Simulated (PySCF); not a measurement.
PySCF input:

```python
from pyscf import gto, scf, dft

mol = gto.M(
    atom='''
    Na    0.00000000    0.00000000    0.00000000
    ''',
    basis='def2-tzvpd',
    charge=1,
    spin=0,
    verbose=4,
)

mf = dft.RKS(mol, xc='m062x').density_fit(auxbasis='def2-universal-jkfit')
mf.grids.level = 4
mf.conv_tol = 1e-9
mf.max_cycle = 100
mf.max_memory = 1500
mf.kernel()
if not mf.converged:
    mf = mf.newton()
    mf.kernel(mf.make_rdm1())
mf.analyze()
```

Task: What final total energy does it print?

Result: -162.05676 Eh (M06-2X/def2-TZVPD).
